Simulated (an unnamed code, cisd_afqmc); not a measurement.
Species: BHBr, charge 0, doublet. BHBr (SMILES Br[BH], doublet).
B3LYP-D3(BJ)/def2-TZVP minimum from the unnamed code:
```
B
H 1 1.1882
Br 1 1.8779 2 123.60
```
Charge 0, spin multiplicity 2.

Atomisation energy term by term, kcal/mol (programs: unnamed code, cisd_afqmc). Radicals and triplets start from unrestricted determinants; spin-orbit coupling is neglected. Cores are frozen in correlated methods (noble-gas shells, and filled d and f shells in the p block). No relativity. The Monte Carlo rows (phaseless AFQMC, CISD trial, step 0.005/hartree) carry one-sigma bars that omit the constraint's bias. Outlying blocks are dropped, and bars are widened where a walk drifts. Over all cases where full CI ran beside it in this data, AFQMC minus full CI had a median of +0.1 mEh and passed +0.4 mEh in a tenth of the cases. CBS(X,Y): correlation extrapolated as X^-3, Hartree-Fock from the larger set (Q,5: extrapolated as (X+1)exp(-9√X)). A bracket is a step between two methods taken in the basis named. Where a partner has so few electrons that a lower coupled-cluster level is exact, that level stands in. Spin-orbit terms, left out, reach several kcal/mol for Br and I, and more for heavier atoms.

```csv
term,basis,kcal/mol
Hartree-Fock,"CBS(cc-pVQZ,cc-pV5Z)",137.44
CCSD correlation,"CBS(cc-pVQZ,cc-pV5Z)",31.53
(T),"CBS(cc-pVQZ,cc-pV5Z)",3.53
CCSDT(Q) - CCSD(T),cc-pVQZ,0.20
CCSDTQ - CCSDT(Q),cc-pVDZ,-0.03
minus zero-point energy,"B3LYP-D3(BJ)/def2-TZVP, harmonic",-6.00
sum: D0,,166.7
```

The step beyond CCSD(T) by other levels: CCSDTQ in cc-pVDZ 0.27; AFQMC/CISD in cc-pVDZ 0.31 ± 0.10; CCSDT(Q) in cc-pVDZ 0.31; CCSDT(Q) in cc-pVTZ 0.24 kcal/mol.
